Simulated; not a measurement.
At53+, configuration [Ar] 3d10 4s2 4p2 (the NIST ground configuration).

Method: scalar-relativistic Kohn-Sham, r2SCAN, spin-polarised, spherical densities, finite nucleus; open shells are filled with parallel spins first (spin-orbit coupling, left out, can overturn this in heavy ions); meta-GGA in the generalised Kohn-Sham scheme; Fermi nuclear charge, rms radius 5.5391 fm; computed with a radial shooting solver on a logarithmic mesh with Libxc functionals.

Energy parts (hartree):
total: -20700.6413
kinetic: 23918.1571
electron-nucleus: -48003.8502
Hartree: 3681.0220
exchange-correlation: -295.9702

Orbitals (lengths in bohr, moments of r in powers of bohr; <r^-3> diverges for s and p1/2; r(max) is where P^2 peaks):
orbital  occ.  eigenvalue (hartree)    r(max)      <r>  <r^-3>
1s up       1             -3636.010  0.009300  0.01529       -
1s down     1             -3635.857  0.009300  0.01529       -
2s up       1             -748.1718   0.05426  0.06419       -
2s down     1             -748.1358   0.05427  0.06419       -
2p up       3             -652.6892   0.04549  0.05870   34320
2p down     3             -652.5938   0.04550  0.05870   34310
3s up       1             -259.2802    0.1518   0.1631       -
3s down     1             -259.1997    0.1519   0.1631       -
3p up       3             -231.8295    0.1523   0.1647    8445
3p down     3             -231.7245    0.1523   0.1647    8439
3d up       5             -206.0861    0.1238   0.1487    1004
3d down     5             -205.9741    0.1238   0.1486    1004
4s up       1             -126.0955    0.3205   0.3237       -
4s down     1             -125.3830    0.3203   0.3236       -
4p up       2             -115.7088    0.3319   0.3343    2912
4p down     0             -115.0025    0.3318   0.3341    2921

The highest occupied level is 4p up at -3148.6 eV. Spin moment in Bohr magnetons: 2.

Timing: the run behind this needed 0.13 s (wall time) on one thread (processor not recorded).
